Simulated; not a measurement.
Input (RPA@PBE/def2-QZVPP):
A basis named .json is the Basis Set Exchange file of that set.

Input:
```yaml
crystal:
  periodic: [false, false, false]
  atoms:
    - {symbol: Cr, position_ang: [-0.00000000, -0.00000000, -1.40493801]}
    - {symbol: Br, position_ang: [0.00000000, 0.00000000, 0.96338606]}
basis:
  gaussian:
    orbitals: def2-QZVPP.json
hamiltonian:
  xc: pbe
magnetization: {spin_polarized: true, initial_magnetization: 5}
correlation: {method: rpa, electrons: outside_noble_gas}
```

Output:

```
Functional definition: PBE
integrals: 0.33 GiB planned
1201 factors; integrals over basis functions are off by at most 8.6e-4 eV
mean field: 0.77 GiB planned
mean field evaluation 1: about -98406.2039 eV, gradient 1.3e2 eV
mean field evaluation 2: about -98406.2030 eV, gradient 1.3e2 eV
mean field evaluation 4: about -98452.7302 eV, gradient 1.8e1 eV
mean field evaluation 8: about -98454.2604 eV, gradient 1.1e0 eV
mean field evaluation 16: about -98454.2644 eV, gradient 2.1e-4 eV
mean field evaluation 32: about -98454.2644 eV, gradient 1.3e-4 eV
mean field evaluation 64: about -98453.6652 eV, gradient 2.9e0 eV
mean field evaluation 96: about -98452.1575 eV, gradient 6.1e-1 eV
mean field evaluation 128: about -98426.9794 eV, gradient 2.4e1 eV
mean field evaluation 160: about -98430.8100 eV, gradient 7.0e0 eV
mean field -98454.26443641 eV, -3618.1274833408 hartree, gradient 8.7e-6 eV, S^2 8.776659; 10 other end points of the search recorded, 0 dependent functions left out
23 core orbitals not correlated
reference -98391.68912849 eV, -3615.8278831896 hartree; 9, 4 occupied and 150, 155 virtual orbitals, 1201 factors
Total energy: -98406.48690993 eV, -3616.3716916274 hartree
```

The spin state was set by rule; other spins were not relaxed.
